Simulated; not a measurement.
Consider the ligand exchange at a Mo–O bond: `C[O][Mo](=[S])(=[S])[Cl]` + NH₃ → `[NH2][Mo](=[S])(=[S])[Cl]` + CH₃OH.

Gas-phase electronic energies from the program, PBE0-D4/def2-TZVP geometries. CCSD(T)/CBS adds triple-zeta CCSD(T) − MP2 to the extrapolated MP2 energy (def2 sets, frozen cores). This one scheme is used for every species. DFT in def2-TZVPP. B3LYP here is the variant with VWN-RPA as its local correlation; programs differ in this. Elements past krypton have def2 core potentials. For Mo outer-core shells are correlated without core-valence functions, which leaves a few kJ/mol of doubt a bond. Each species was taken in one conformer, which may not be the lowest.

(1) Is it downhill or uphill in electronic energy at CCSD(T)/CBS, and by how much? (An estimate is asked.)

(2) What do these levels give: B97M-V, B3LYP-D4, ωB97X-V, r2SCAN, r2SCANh, HF/CBS(def2)? (Best estimate.)

Largest T1 diagnostic among the species: 0.024, so the coupled-cluster value is less sure than usual.

Results:

(1) Computed: Uphill: ΔE = +30.1 kJ/mol.

(2) The program gave: B97M-V 40.7, B3LYP-D4 34.9, ωB97X-V 31.4, r2SCAN 36.5, r2SCANh 33.8, HF/CBS(def2) 26.9 kJ/mol.

From BLYP to BHLYP (50 % exact exchange), in def2-TZVPP and without D4, ΔE moves by −8.0 kJ/mol. In def2-TZVPP, CCSD(T) changes the Hartree–Fock value by +4.7 kJ/mol (the triples alone add +3.9 kJ/mol) and MP2 changes it by +6.0 kJ/mol. Leaving LDA and LC-ωPBE aside and taking each functional with its dispersion term where it has one, the values, not all of them listed here, spread over 11.7 kJ/mol, from ωB97M-V to B97M-V.

Wall times of runs on species here (4 to 9 atoms): PBE0-D4/def2-TZVPP single point (4 runs), 0.46 to 5.5 s each; wB97X-V/def2-TZVPP single point (4 runs), 1.9 to 14 s each; wB97M-V/def2-TZVPP single point (4 runs), 1.9 to 21 s each; CCSD(T)/def2-TZVPP single point (4 runs), 1.6 s to 5.2 min each. They ran on 2 to 4 threads of various AMD EPYC and Arm Neoverse processors (where recorded). Some hosts were shared, and the program was a development build.
